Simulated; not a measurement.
Species: SiCl₂, charge 0, triplet. SiCl2 (SMILES Cl[Si]Cl, triplet).
B3LYP-D3(BJ)/def2-TZVP minimum from the program:
```xyz
3

Si    -0.0175     0.0179     0.7482
Cl     1.1448     1.3506    -0.3139
Cl    -1.1304    -1.3653    -0.3022
```
Charge 0, spin multiplicity 3.

Wanted: atomisation energy (electronic, to ground-state atoms), in kJ/mol. Radicals and triplets start from unrestricted determinants; spin-orbit coupling is neglected. CBS(X,Y): correlation extrapolated as X^-3, Hartree-Fock from the larger set (Q,5: extrapolated as (X+1)exp(-9√X)). A bracket is a step between two methods taken in the basis named. Functionals run without relativity, which enters their misses. '+ core + X2C': CCSD(T) terms for core correlation (cc-pwCVTZ, 1s frozen past Ne) and scalar relativity (cc-pVTZ-DK). The triplet is an excited state of SiCl2, whose ground state is a singlet; the state used is the lowest triplet solution found.

CCSD(T)/CBS(cc-pV(Q+d)Z,cc-pV(5+d)Z) + [CCSDT(Q) - CCSD(T)]/cc-pV(D+d)Z + core + X2C gives 646.7 kJ/mol.

What does PBE/def2-TZVPD give here, and how do the other levels compare?

PBE gives 677.5 kJ/mol, 30.8 kJ/mol above it. Differences of the others: B3LYP/def2-TZVPD -30.1; PBE0/def2-TZVPD 13.7; CCSD(T)/CBS(cc-pV(Q+d)Z,cc-pV(5+d)Z) + core + X2C -1.8 kJ/mol. Nearer than PBE: PBE0/def2-TZVPD, CCSD(T)/CBS(cc-pV(Q+d)Z,cc-pV(5+d)Z) + core + X2C. B3LYP/def2-TZVPD lies about as far off as PBE, on the other side.
